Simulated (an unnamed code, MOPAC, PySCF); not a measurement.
Torsion N1–Se2–O3–H6 in H3NOSe (SMILES N[Se]O); at each angle all else is relaxed with GFN2-xTB, and the levels are single points there.
Geometry at 270° (charge 0, multiplicity 1):
```xyz
6

N     -1.0056     0.0242    -0.0767
Se     0.4950    -0.4052     0.8792
O      1.6931    -0.2491    -0.4530
H     -1.7335    -0.6757    -0.0061
H     -1.3822     0.9333     0.1648
H      1.8036    -1.0854    -0.9140
```

On the grid 0° to 330°, 180° is the highest and 270° the lowest point at MP2/CBS(cc-pVTZ, cc-pVQZ) + ΔCCSD(T)/cc-pVTZ.

Cores are frozen in the correlated methods. Filled d and f shells under p-block atoms count as core. CBS(a, b) extrapolates the correlation energy as X⁻³ and adds the Hartree–Fock energy of set b. The state reached by PM6, PM7 isn't checked; PM7 holds dispersion and hydrogen-bond terms.

Programs: unnamed code; MOPAC for PM6, PM7 (differences of heats of formation); PySCF for the dispersion terms.

| level | energy at 180° less that at 270° (kcal/mol) |
|---|---|
| PM6 | 5.54 |
| PM7 | 4.85 |
| SVWN5/def2-TZVPP | 5.64 |
| PBE-D3(BJ)/def2-TZVPP | 5.62 |
| BLYP/def2-TZVPP | 5.44 |
| BLYP-D4/def2-TZVPP | 5.47 |
| r2SCAN-D3(BJ)/def2-TZVPP | 5.35 |
| PBE0/def2-TZVPP | 5.35 |
| MP2/CBS(cc-pVTZ, cc-pVQZ) | [?] |

### Question
What belongs in the gaps?

### Answer

- MP2/CBS(cc-pVTZ, cc-pVQZ), energy at 180° less that at 270° (kcal/mol): 5.19
